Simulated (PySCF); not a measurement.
Intended: CH₃ClF₂Si (SMILES C[Si](F)(F)Cl), singlet, geometry from GFN2-xTB, PBE0/6-31G, IEF-PCM(water) (PySCF).

Here is a job for PySCF.
```python
from pyscf import gto, scf, dft, solvent

mol = gto.M(
    atom='''
C    -2.00608288   -0.15064608    0.14347043
Si   -0.14889896    0.13976483    0.19322609
F     0.42700016   -0.18147840    1.65185203
F     0.17387034    1.70442336    0.09267584
Cl    0.93538842   -0.83137338   -1.15744662
H    -2.25217555   -1.19716895    0.30036093
H    -2.43253363    0.14655901   -0.81057109
H    -2.50364558    0.42462156    0.92006401
''',
    basis='6-31g',
    verbose=4,
)

mf = dft.RKS(mol)
mf.xc = 'pbe0'
mf = mf.PCM()
mf.with_solvent.method = 'IEFPCM-SMD'
mf.with_solvent.eps = 78.3553
mf.kernel()
```

Output, abridged:

```
DIIS = <class 'pyscf.scf.diis.CDIIS'>
diis_start_cycle = 1
diis_space = 8
diis_damp = 0
SCF conv_tol = 1e-09
SCF conv_tol_grad = None
SCF max_cycles = 50
direct_scf = True
direct_scf_tol = 1e-13
XC library pyscf.dft.libxc version 7.1.2
    S. Lehtola, C. Steigemann, M. J. T. Oliveira, and M. A. L. Marques,  SoftwareX 7, 1–5 (2018)
XC functionals = pbe0
    C. Adamo and V. Barone,  J. Chem. Phys. 110, 6158 (1999)
    M. Ernzerhof and G. E. Scuseria,  J. Chem. Phys. 110, 5029 (1999)
radial grids:
    Treutler-Ahlrichs [JCP 102, 346 (1995); DOI:10.1063/1.469408] (M4) radial grids

becke partition: Becke, JCP 88, 2547 (1988); DOI:10.1063/1.454033
pruning grids: <function nwchem_prune>
grids dens level: 3
symmetrized grids: False
atomic radii adjust function: <function treutler_atomic_radii_adjust>
small_rho_cutoff = 0
******** <class 'pyscf.solvent.pcm.PCM'> (In testing) ********

WARN: PCM is an experimental feature. It is still in testing.
Features and APIs may be changed in the future.

lebedev_order = 29 (302 grids per sphere)
eps = 78.3553
frozen = False
Set gradient conv threshold to 3.16228e-05
Initial guess from minao.
tot grids = 110128
Traceback (most recent call last):
  File "input.py", line 23, in <module>
  File "<string>", line 2, in kernel
  File "site-packages/pyscf/scf/hf.py", line 2099, in scf
  File "site-packages/pyscf/scf/hf.py", line 132, in kernel
  File "site-packages/pyscf/solvent/_attach_solvent.py", line 88, in get_veff
  File "site-packages/pyscf/solvent/ddcosmo.py", line 764, in kernel
  File "site-packages/pyscf/solvent/pcm.py", line 470, in _get_vind
  File "site-packages/pyscf/solvent/pcm.py", line 445, in build
RuntimeError: Unknown implicit solvent model: IEFPCM-SMD
```

Diagnose this run.

The model's name is misspelt. The program stops before any SCF cycle: `RuntimeError: Unknown implicit solvent model: IEFPCM-SMD`. Mend: 'IEF-PCM'.
```diff
 mf = mf.PCM()
-mf.with_solvent.method = 'IEFPCM-SMD'
+mf.with_solvent.method = 'IEF-PCM'
 mf.with_solvent.eps = 78.3553
```
The mended run converges to -988.79378 Eh.
